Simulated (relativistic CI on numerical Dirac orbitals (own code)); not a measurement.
## Charge states of curium

Method of calculation: Dirac-Coulomb-Breit CI, separate exchange-only KLI orbitals for each configuration, a model potential for QED, valence Slater integrals scaled by 0.9 (own radial code, finite nucleus).

Each species is treated in one configuration, given outside its closed core. Radial values are for the open shell of highest l, unscaled and averaged over j; ζ includes the Breit term. Labels give the leading LS character, summed over repeated terms.

| Ion | Configuration | Its lowest level | LS weight (%) | g_J | g√(J(J+1)) | ζ (cm⁻¹) | Next level | E (cm⁻¹) |
| --- | --- | --- | --- | --- | --- | --- | --- | --- |
| Cm⁷⁷⁺ | 3d | 2D_3/2 | 100 | 0.776 | 1.50 | 833800 | 2D_5/2 | 2.089e+06 |
| Cm⁷⁸⁺ | 3s2.3p6 | 1S_0 | 100 |  | 0.00 |  |  |  |
| Cm⁷⁹⁺ | 3s2.3p5 | 2P°_3/2 | 100 | 1.309 | 2.54 | 6.839e+06 | 2P°_1/2 | 1.0261e+07 |
| Cm⁸⁰⁺ | 3s2.3p4 | 3P_2 | 67 | 1.312 | 3.21 | 6.897e+06 | 1S_0 | 216750 |
| Cm⁸¹⁺ | 3s2.3p3 | J = 3/2 (mixed) | 49 | 1.316 | 2.55 | 6.956e+06 | 4S°_3/2 | 1.0271e+07 |
| Cm⁸²⁺ | 3s2.3p2 | 3P_0 | 67 |  | 0.00 | 7.015e+06 | 3P_1 | 1.0376e+07 |
| Cm⁸³⁺ | 3s2.3p | 2P°_1/2 | 100 | 0.630 | 0.55 | 7.074e+06 | 2P°_3/2 | 1.0613e+07 |
| Cm⁸⁴⁺ | 3s2 | 1S_0 | 100 |  | 0.00 |  |  |  |
| Cm⁸⁵⁺ | 3s | 2S_1/2 | 100 | 1.966 | 1.70 |  |  |  |
| Cm⁸⁶⁺ | 2s2.2p6 | 1S_0 | 100 |  | 0.00 |  |  |  |
| Cm⁸⁷⁺ | 2s2.2p5 | 2P°_3/2 | 100 | 1.272 | 2.46 | 2.605e+07 | 2P°_1/2 | 3.9067e+07 |
| Cm⁸⁸⁺ | 2s2.2p4 | 3P_2 | 67 | 1.274 | 3.12 | 2.633e+07 | 1S_0 | 694830 |
| Cm⁸⁹⁺ | 2s2.2p3 | J = 3/2 (mixed) | 50 | 1.276 | 2.47 | 2.662e+07 | 4S°_3/2 | 3.9431e+07 |
| Cm⁹⁰⁺ | 2s2.2p2 | 3P_0 | 67 |  | 0.00 | 2.692e+07 | 3P_1 | 3.984e+07 |
| Cm⁹¹⁺ | 2s2.2p | 2P°_1/2 | 100 | 0.571 | 0.49 | 2.721e+07 | 2P°_3/2 | 4.0812e+07 |
| Cm⁹²⁺ | 2s2 | 1S_0 | 100 |  | 0.00 |  |  |  |
| Cm⁹³⁺ | 2s | 2S_1/2 | 100 | 1.906 | 1.65 |  |  |  |
| Cm⁹⁴⁺ | 1s2 | 1S_0 | 100 |  | 0.00 |  |  |  |

Timing: 18 timed runs behind this needed 0.05 to 0.07 s of wall time each (median 0.06 s), on one thread (processor not recorded).
